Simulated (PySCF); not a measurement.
Steps of a relaxation of [At2]+

[At2]+ (doublet). PySCF 2.14.0, UKS r2SCAN, At def2-SVP with ECP60; non-relativistic Hamiltonian with scalar-relativistic core potentials where named; density fitting; no spin-orbit coupling. Origin of the start: template. Columns: position (Å) and force (eV/Å). Energies are counted from the last step; some of the 5 steps are shown. Forces carry noise of the integration grid, about 0.01 to 0.03 eV/Å.

Run from Python with OMP_NUM_THREADS=2. Where DIIS fails, smearing, a level shift and second-order steps follow.
It took 6.8 s on 2 threads of Arm Neoverse V1 (shared host), from the converged density of the start.

```xyz
2
step 0  E = 0.163 eV
At    0.0000    0.0000    1.5000     0.00    0.00   -1.51
At    0.0000    0.0000   -1.5000     0.00    0.00    1.51
```

```xyz
2
step 1  E = 0.019 eV
At    0.0000    0.0000    1.4341     0.00    0.00   -0.59
At    0.0000    0.0000   -1.4341     0.00    0.00    0.59
```

```xyz
2
step 3  E = 0.000 eV
At    0.0000    0.0000    1.4053     0.00    0.00   -0.03
At    0.0000    0.0000   -1.4053     0.00    0.00    0.03
```

Where does the relaxation end?

It converges at step 4 in D∞h:
```xyz
2
step 4  E = 0
At    0.0000    0.0000    1.4040
At    0.0000    0.0000   -1.4040
```

No frequency check is given that shows the relaxed geometry to be a minimum. Open shells may have lower solutions than the one found.
